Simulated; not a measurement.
Neutral californium, configuration [Rn] 5f10 6d2 (not the ground configuration). Calculated with a radial shooting solver on a logarithmic mesh with Libxc functionals: Dirac Kohn-Sham, PBE, spin-unpolarised, spherical densities, finite nucleus; open shells fill j = l - 1/2 first; Fermi nuclear charge, rms radius 5.84 fm (estimated from 0.836 A^(1/3) + 0.57 fm).

Spin-orbit splittings of the eigenvalues, e(l+1/2) - e(l-1/2), with zeta = 2 splitting/(2l+1) and mean radii in bohr:

shell  occ.  splitting (eV)  zeta (eV)  <r> j=l-1/2  <r> j=l+1/2
2p        6            5266       3511      0.04100      0.05208
3p        6            1233      822.2       0.1250       0.1448
3d       10           240.6      96.25       0.1244       0.1301
4p        6           331.7      221.1       0.2858       0.3239
4d       10           59.54      23.81       0.3182       0.3293
4f       14           16.32      4.662       0.3132       0.3185
5p        6           84.22      56.15       0.6090       0.6896
5d       10           12.52      5.008       0.7580       0.7859
5f       10           1.598     0.4565        1.192        1.253
6p        6           12.75      8.503        1.466        1.754
6d        2          0.3134     0.1253        4.125        4.965

Timing: the calculation behind this needed 0.23 s (wall time) on one thread (processor not recorded).
